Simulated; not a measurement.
A nudged elastic band was laid between two geometries of CH5BFN + H2 (11 atoms, charge 0, multiplicity 1).

All numbers below come from RKS PBE-D4/def2-SVP.

```
movable images  : 5
climbing image  : yes
spring          : 5.0 eV/Å²
optimiser       : quadratic models (default)
start path      : through a guess of the saddle point
force threshold : 0.05 eV/Å
iteration limit : 60
end points      : relaxed
```

First end point:

```xyz
11
Properties=species:S:1:pos:R:3
B 0.130 -0.555 0.208
N 0.020 -0.240 1.577
H -0.814 -0.453 2.125
H 0.771 0.196 2.109
C 1.397 -0.231 -0.672
H 1.764 -1.148 -1.179
H 1.120 0.479 -1.482
H 2.240 0.213 -0.106
F -0.941 -1.156 -0.373
H -0.345 3.106 0.935
H -0.321 2.342 1.031
```

Last end point:

```xyz
11
Properties=species:S:1:pos:R:3
B 0.019 0.624 -0.020
N -0.037 0.288 1.628
H -0.038 -0.733 1.783
H 0.769 0.689 2.128
C 1.343 -0.092 -0.588
H 1.334 -1.197 -0.446
H 1.419 0.081 -1.683
H 2.287 0.298 -0.148
F -1.191 0.059 -0.473
H 0.018 1.866 -0.047
H -0.900 0.672 2.039
```

(1) Which bonds break or form, and what moves?

(2) Give the energies along the band, and the barrier.

(3) What is the geometry of the highest image?

## Answers

(1) Bonds broken: H10–H11. Bonds formed: B1–H10, N2–H11. CH5BFN + H2 becomes CH7BFN.

(2) The run converged. The highest image is number 3 of 0 to 6, 1.58 eV above the first end and 1.30 eV above the last; the last end lies 0.28 eV above the first. Beside the main top the profile has a ripple of under 15 meV (maxima at images 3, 5), which may be a very shallow well or noise. Neighbouring images differ by up to 1.3 eV, so the band resolves the path poorly. A vibrational analysis at the climbing image gives one clearly imaginary mode, 1219i cm⁻¹: a first-order saddle point. The orbitals stay closed-shell, which can raise the energy where a bond breaks towards radicals; this wasn't checked here.

```csv
image,path coordinate (Å),energy (eV),H10–H11 (Å),B1–H10 (Å),N2–H11 (Å)
0,0.00,0.00,0.77,3.76,2.66
1,0.97,0.03,0.77,3.18,2.59
2,1.93,0.26,0.77,2.34,2.22
3,2.90,1.58,1.04,1.46,1.36
4,4.06,0.32,2.32,1.24,1.03
5,5.23,0.34,2.42,1.24,1.03
6,6.39,0.28,2.57,1.24,1.03
```

(3) 
```xyz
11
Properties=species:S:1:pos:R:3
B -0.024 0.212 0.162
N 0.063 0.165 1.738
H -0.786 -0.167 2.206
H 0.915 -0.206 2.169
C 1.358 0.040 -0.602
H 1.685 -1.021 -0.532
H 1.259 0.283 -1.679
H 2.172 0.669 -0.187
F -1.151 -0.403 -0.332
H -0.324 1.638 0.127
H -0.144 1.345 1.104
```

The run took 100 s on 2 threads of Arm Neoverse V1, on a shared host, peak memory 0.12 GiB.
